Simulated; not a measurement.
# One elementary step

Start structure (CH$_{4}$BF$_{3}$O, singlet), relaxed at PBE0-D4/def2-TZVP:

B1  (0.106, -1.369, -0.139)
F2  (0.429, -1.973, -1.307)
F3  (-1.108, -1.648, 0.380)
F4  (1.116, -1.292, 0.767)
H5  (0.656, 0.446, -1.243)
O6  (-0.080, 0.231, -0.659)
C7  (-0.238, 1.228, 0.364)
H8  (-1.094, 0.915, 0.956)
H9  (-0.440, 2.188, -0.109)
H10  (0.653, 1.273, 0.991)
(Å)

The step: BF₃ ([F][B]([F])[F]) + CH₄O ([CH3][OH]) → CH₃BF₂O ([CH3][O][B]([F])[F]) + HF; bonds formed: F2–H5; dative contacts that become bonds: B1–O6; bonds broken: B1–F2, H5–O6. Basis: def2-TZVPP and def2-QZVPP; cores frozen in the correlated methods. Extrapolation: Hartree–Fock as exp(−7.88 √X), correlation as X^−2.97. Energies below are by CCSD(T) at an estimated basis limit (MP2 extrapolated from triple and quadruple zeta, plus CCSD(T) − MP2 in triple zeta).

Problem. What are the electronic barrier and the energy of the step, from the start structure to the end structure? (An estimate is asked for; the value comes from the calculation.)

Solution. By the calculation: Barrier 1.255 eV; step energy 0.332 eV (uphill); reverse barrier, their difference, 0.923 eV. Barrier and step energy count from the start structure, the reverse barrier from the end structure.

The saddle point: One imaginary mode of 906i cm⁻¹.
```json
{"pair": "B1–O6", "start (Å)": "1.69", "saddle (Å)": "1.47", "end (Å)": "1.35"}
{"pair": "F2–H5", "start (Å)": "2.43", "saddle (Å)": "1.10", "end (Å)": "0.94"}
{"pair": "B1–F2", "start (Å)": "1.35", "saddle (Å)": "1.69", "end (Å)": "3.70"}
{"pair": "H5–O6", "start (Å)": "0.96", "saddle (Å)": "1.28", "end (Å)": "1.72"}
```

Zero-point energy (harmonic, PBE0-D4): ZPE is 1.832 eV at the start and 1.709 eV at the saddle, so the barrier goes from 1.255 to 1.132 eV.

The T1 diagnostic stays at or below 0.012.

The step is the kind of ligand exchange by which a precursor binds to a hydroxyl group, or is hydrolysed, in atomic layer deposition of oxides.

Labels in which every atom is bracketed show which atoms are joined, not bond orders.

For scale, one of the runs: CCSD(T)/def2-TZVPP, 242 basis functions, launched by `dft run in.yaml --threads 8 --pin off --events-out ev --progress --plain --max-ram 19148MiB`. Time: 2.1 min of wall clock on 8 CPU threads of an Arm Neoverse V1; the host was shared. Peak host memory: 5.5 GiB.
